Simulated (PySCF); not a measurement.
Telling isomers of C$_{8}$H$_{7}$N apart by NMR

- GIAO PBE0/pcSseg-1 shieldings
- geometry: GFN2-xTB
- run in PySCF 2.14.0 with density-fitted response routines
- fast rotation and ring inversion assumed for equivalent nuclei, gas phase, non-relativistic Hamiltonian, one conformer

Chemical shifts δ = σref − σ; TMS for $^{1}$H (31.72 ppm), $^{13}$C (186.93 ppm), all at this level. Where no couplings were computed, multiplicities follow the n + 1 count of equivalent neighbours, and m marks all less simple cases (inequivalent or close neighbours, rings, F or P nearby). Shifts are as computed. Against solution values, carbons near 30 ppm lie about +3 ppm off and those near 130 ppm about +5 ppm. Of 1211 compounds with measured shifts, 218 miss one by over three times the rms of a fit or turn the order of signals round; such compounds aren't used in these exercises. OH and NH positions are gas-phase values without hydrogen bonding to other molecules.

(1) Tabulate the signals of `N#CC1=CC=CC12CC2`, `C#Cc1cccc(N)c1` and their relative energies.

(2) What is the quickest way to tell N#CC1=CC=CC12CC2 from C#Cc1cccc(N)c1?

Results:

(1) 
```json
{"SMILES": "N#CC1=CC=CC12CC2", "carbon types": "3×C 3×CH 2×CH2", "δC": "155.7, 151.4, 136.1, 127.2, 120.1, 45.6, 18.5", "δH": "7.45 (d, 1H), 6.87 (m, 1H), 6.74 (m, 1H), 1.94 (m, 2H), 1.79 (m, 2H)", "E rel. (kcal/mol)": "4.1"}
{"SMILES": "C#Cc1cccc(N)c1", "carbon types": "3×C 5×CH", "δC": "152.0, 135.0, 127.9, 127.9, 121.9, 117.3, 89.7, 86.1", "δH": "7.38 (m, 1H), 7.12 (d, 1H), 6.96 (s, 1H), 6.70 (d, 1H), 3.41 (br s, 2H), 2.69 (s, 1H)", "E rel. (kcal/mol)": "0.0"}
```

Energies are electronic energies at PBE0/pcSseg-1 on these geometries, without zero-point or thermal terms, each for the one conformer computed, which needn't be the lowest.

(2) Count the carbon signals: 7 against 8. The first has a three-membered-ring carbon (CH2) at 18.5 ppm, the second a terminal alkyne carbon (CH) at 86.1 ppm. Their most deshielded carbons lie at 155.7 and 152.0 ppm.

Run times: of two timed runs behind this (PBE0/pcSseg-1 NMR shielding; inputs of 16 atoms), the shorter took 22 s of wall time and the longer 35 s, on one thread of Arm Neoverse V1 (where recorded). Some hosts were shared, so the times are rough.
